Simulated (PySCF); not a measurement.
Job file and geometry (Å, from GFN2-xTB) of an NMR shielding run on `InChI=1S/C7H12FP/c1-3-4-9-5-7(8)6(9)2/h3-4,6-7H,5H2,1-2H3/b4-3+/t6-,7+,9?/m1/s1`, GIAO PBE0/pcSseg-1 NMR shielding, non-relativistic, gas phase (PySCF); density fitting, a coarse starting grid and PySCF grid level 2 are the driver's defaults:

```
{"job": {"kind": "nmr", "xc": "PBE0", "basis": "pcSseg-1"}, "charge": 0, "multiplicity": 1}
C      3.080356     0.525332     0.807828
C      1.973890    -0.166887     0.086561
C      1.018640     0.455140    -0.592196
P     -0.299204    -0.299074    -1.593191
C     -0.686308    -1.840789    -0.590242
C     -1.496470    -1.022249     0.407888
F     -2.624974    -1.661300     0.880512
C     -1.783225     0.173472    -0.499664
C     -1.862912     1.538792     0.150425
H      3.020768     1.603561     0.680203
H      3.038167     0.292308     1.872161
H      4.043399     0.177595     0.434638
H      1.986191    -1.246626     0.157413
H      1.051403     1.535562    -0.693350
H     -1.339320    -2.494851    -1.169381
H      0.139275    -2.424180    -0.190316
H     -0.916016    -0.739137     1.292133
H     -2.691643    -0.026772    -1.076745
H     -2.740237     1.590514     0.793804
H     -0.979473     1.729836     0.757157
H     -1.941228     2.316695    -0.606704
```

**Question.** What does the program print?

**Answer.** 
```
coarse grid: 17752 points
cycle   1  E = -714.3749986935  dE =  1.050e+00  |g| = 5.973e-01  |ddm| = 4.095e+00
cycle   2  E = -714.3458544663  dE =  2.914e-02  |g| = 7.484e-01  |ddm| = 1.031e+00
cycle   3  E = -714.4498856052  dE = -1.040e-01  |g| = 7.017e-02  |ddm| = 6.053e-01
cycle   4  E = -714.4506157013  dE = -7.301e-04  |g| = 3.341e-02  |ddm| = 8.552e-02
cycle   5  E = -714.4508364631  dE = -2.208e-04  |g| = 8.141e-03  |ddm| = 3.575e-02
cycle   6  E = -714.4508512320  dE = -1.477e-05  |g| = 3.108e-03  |ddm| = 1.119e-02
cycle   7  E = -714.4508533676  dE = -2.136e-06  |g| = 9.149e-04  |ddm| = 3.113e-03
final grid: 166456 points
cycle   8  E = -714.5135382000  dE = -5.439e-05  |g| = 1.089e-02  |ddm| = 3.842e-02
cycle   9  E = -714.5135158804  dE =  2.232e-05  |g| = 1.471e-02  |ddm| = 2.160e-02
cycle  10  E = -714.5135675443  dE = -5.166e-05  |g| = 1.532e-03  |ddm| = 1.350e-02
cycle  11  E = -714.5135680299  dE = -4.856e-07  |g| = 3.747e-04  |ddm| = 1.552e-03
cycle  12  E = -714.5135680593  dE = -2.942e-08  |g| = 1.573e-04  |ddm| = 5.095e-04
cycle  13  E = -714.5135680648  dE = -5.474e-09  |g| = 4.701e-05  |ddm| = 1.635e-04
cycle  14  E = -714.5135680653  dE = -5.059e-10  |g| = 1.143e-05  |ddm| = 6.330e-05
converged SCF energy = -714.5135680653

GIAO shielding tensors (ppm)
atom      isotropic    diamagn.    paramagn.     s11        s22        s33       span
  0 C      161.954     246.635     -84.680    147.988    151.992    185.883     37.895
  1 C       44.959     257.029    -212.070    -75.829     46.033    164.675    240.504
  2 C       51.417     263.568    -212.151    -57.359     62.687    148.924    206.283
  3 P      390.849     966.550    -575.702    315.891    394.719    461.936    146.046
  4 C      157.705     256.415     -98.711    140.546    151.763    180.805     40.258
  5 C       90.411     247.947    -157.536     61.085     77.528    132.619     71.535
  6 F      331.086     469.662    -138.576    254.559    359.617    379.083    124.524
  7 C      142.892     257.457    -114.565    125.159    139.923    163.594     38.435
  8 C      170.579     246.668     -76.089    155.774    169.518    186.444     30.669
  9 H       29.747      29.099       0.649     26.091     29.486     33.666      7.574
 10 H       29.637      28.501       1.136     25.849     27.736     35.325      9.477
 11 H       29.611      26.335       3.276     25.757     27.149     35.926     10.169
 12 H       25.561      34.395      -8.834     22.332     23.147     31.205      8.873
 13 H       25.523      34.241      -8.718     22.373     24.998     29.199      6.826
 14 H       29.472      31.790      -2.318     26.629     26.983     34.804      8.176
 15 H       29.337      32.750      -3.413     25.074     27.871     35.066      9.992
 16 H       26.878      32.488      -5.610     23.557     26.554     30.522      6.964
 17 H       29.254      33.015      -3.761     25.805     29.231     32.726      6.921
 18 H       30.067      28.844       1.223     25.276     27.816     37.109     11.832
 19 H       30.432      31.340      -0.908     25.628     31.007     34.660      9.032
 20 H       30.560      29.613       0.947     26.415     27.455     37.810     11.395
```

Size and cost of the density-fitted run: 220 basis functions, about 110 core-seconds.
